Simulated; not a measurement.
All-electron atom: At V in [Hg] 6p1. Calculated with a radial shooting solver on a logarithmic mesh with Libxc functionals: Dirac Kohn-Sham, PBE, spin-unpolarised, spherical densities, finite nucleus; open shells are shared between the two j in proportion to 2j + 1; Fermi nuclear charge, rms radius 5.5391 fm.

Radial electron density D(r) = 4 pi r^2 rho(r):

r (bohr),D(r) (e/bohr)
0.0009223,13.56
0.001065,16.61
0.00124,20.49
0.001444,25.14
0.001667,30.35
0.001941,36.78
0.002259,44.24
0.002609,52.25
0.003038,61.67
0.003508,71.36
0.004084,82.15
0.004755,93.09
0.005491,103.1
0.006393,112.6
0.007442,120.1
0.008595,124.9
0.01001,126.8
0.01156,125.7
0.01345,122.0
0.01566,117.0
0.01809,113.0
0.02105,112.0
0.02432,115.8
0.02831,125.5
0.03295,139.2
0.03806,152.0
0.04431,160.4
0.05158,159.4
0.05957,150.0
0.06935,136.7
0.08009,128.8
0.09324,131.5
0.1085,143.3
0.1254,152.7
0.1459,148.5
0.1699,127.6
0.1962,103.4
0.2284,89.61
0.2638,93.10
0.3071,103.4
0.3575,103.4
0.4129,87.92
0.4806,63.54
0.5551,44.42
0.6462,33.90
0.7523,29.95
0.8688,26.87
1.011,21.75
1.177,15.62
1.36,10.53
1.583,6.642
1.828,4.179
2.128,2.426
2.478,1.261
2.862,0.5840
3.331,0.2123
3.878,0.06000
4.479,0.01370
5.214,0.002041
6.022,0.0002309

D(r) has 4 maxima, at r = 0.0102, 0.0472, 0.130, 0.333 bohr, and minima at 0.0202, 0.0834, 0.236 bohr, inside which lie 2.04, 10.97, 30.05 electrons.

The run behind this needed 0.18 s (wall time) on one thread (processor not recorded).
